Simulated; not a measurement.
# Worked example: the barrier

An elementary step of C2H10AlN, closed shell (C₂H₇Al ([CH3][AlH][CH3]) + NH₃ → C₂H₈AlN ([CH3][Al]([CH3])[NH2]) + H₂; bonds formed: H2–H5; dative contacts that become bonds: Al1–N6; bonds broken: Al1–H2, H5–N6). “Start” is the structure reached by relaxing down from the saddle towards the reactants; PBE0-D4/def2-TZVP structures. The saddle:

```
14
angstrom
Al 0.0969 0.0713 -0.0196
H 0.2835 1.7054 0.7820
C -0.1909 0.3817 -1.9262
C 1.4451 -1.1177 0.7439
H -0.5924 1.3054 1.0955
N -1.4830 0.2363 1.0425
H 0.7315 0.6898 -2.4286
H -0.9378 1.1588 -2.1152
H -0.5359 -0.5302 -2.4269
H 1.5106 -1.0304 1.8327
H 2.4418 -0.9114 0.3414
H 1.2205 -2.1656 0.5146
H -2.3849 0.4598 0.6460
H -1.6049 -0.2536 1.9176
```

Basis: def2-TZVPP and def2-QZVPP; cores frozen in the correlated methods.

Energies in eV:

| quantity | saddle | start |
| --- | --- | --- |
| Hartree–Fock, triple zeta (X = 3) | -10284.88278 | -10286.59818 |
| Hartree–Fock, quadruple zeta (X = 4) | -10285.27834 | -10286.98123 |
| MP2 correlation, X = 3 | -19.20355 | -18.73062 |
| MP2 correlation, X = 4 | -20.44601 | -19.95808 |
| CCSD(T) correlation, X = 3 | -21.28746 | -20.88133 |

(1) Work out the barrier at the basis limit: extrapolate Hartree–Fock as E(X) = E∞ + A exp(−7.88 √X) and the MP2 correlation as E(X) = E∞ + B X^−2.97 (the exponents that Neese and Valeev fitted for def2-TZVPP and QZVPP), then add CCSD(T) − MP2 in triple zeta.

T1 diagnostic: at most 0.011.

Answers

(1) Each step is linear, so take the differences first (saddle − start): Hartree–Fock 1.71540 (X = 3) and 1.70289 (X = 4); MP2 correlation -0.47293 and -0.48793; CCSD(T) correlation -0.40613.
Two points give E∞ = E(4) + w [E(4) − E(3)], with w = 1/(exp(7.88 (2 − √3)) − 1) = 0.1377 for Hartree–Fock and w = 1/((4/3)^2.97 − 1) = 0.7407 for the correlation.
Hartree–Fock: 1.70289 + 0.1377 × (-0.01251) = 1.7012 eV.
MP2 correlation: -0.48793 + 0.7407 × (-0.01500) = -0.4990 eV.
CCSD(T) − MP2: -0.40613 − (-0.47293) = 0.0668 eV.
Sum: 1.7012 + (-0.4990) + 0.0668 = 1.2690 eV, or 29.26 kcal/mol. Plain CCSD(T) in triple zeta gives 1.3093 eV, so the larger basis shifts the result by -0.0403 eV.

The step is the kind of exchange with an N–H group that builds nitride films in atomic layer and chemical vapour deposition.

Labels in which every atom is bracketed show which atoms are joined, not bond orders.

For scale, one of the runs: CCSD(T)/def2-TZVPP, 275 basis functions, launched by `dft run in.yaml --threads 4 --pin off --events-out ev --progress --plain --max-ram 9574MiB`. Time: 2.8 min of wall clock on 4 CPU threads of an Arm Neoverse V1; the host was shared. Peak host memory: 7.4 GiB.
